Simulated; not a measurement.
All-electron atom: Bh+ in [Rn] 5f14 6d4 7s2. Method: Dirac Kohn-Sham, BLYP, spin-unpolarised, spherical densities, finite nucleus; open shells fill j = l - 1/2 first; Fermi nuclear charge, rms radius 5.97 fm (estimated from 0.836 A^(1/3) + 0.57 fm); computed with a radial shooting solver on a logarithmic mesh with Libxc functionals.

Spin-orbit splittings of the eigenvalues, e(l+1/2) - e(l-1/2), with zeta = 2 splitting/(2l+1) and mean radii in bohr:

| shell | occ. | splitting (eV) | zeta (eV) | <r> j=l-1/2 | <r> j=l+1/2 |
|---|---|---|---|---|---|
| 2p | 6 | 8392 | 5595 | 0.03454 | 0.04705 |
| 3p | 6 | 2008 | 1338 | 0.1074 | 0.1297 |
| 3d | 10 | 362.4 | 145.0 | 0.1108 | 0.1171 |
| 4p | 6 | 561.1 | 374.1 | 0.2446 | 0.2860 |
| 4d | 10 | 94.88 | 37.95 | 0.2780 | 0.2894 |
| 4f | 14 | 27.35 | 7.814 | 0.2696 | 0.2749 |
| 5p | 6 | 154.4 | 102.9 | 0.5078 | 0.5919 |
| 5d | 10 | 22.36 | 8.943 | 0.6345 | 0.6613 |
| 5f | 14 | 4.084 | 1.167 | 0.8220 | 0.8443 |
| 6p | 6 | 27.66 | 18.44 | 1.147 | 1.401 |
| 6d | 4 | 1.797 | 0.7187 | 1.999 | 2.153 |

Timing: the run behind this took 0.22 s on one thread (processor not recorded).
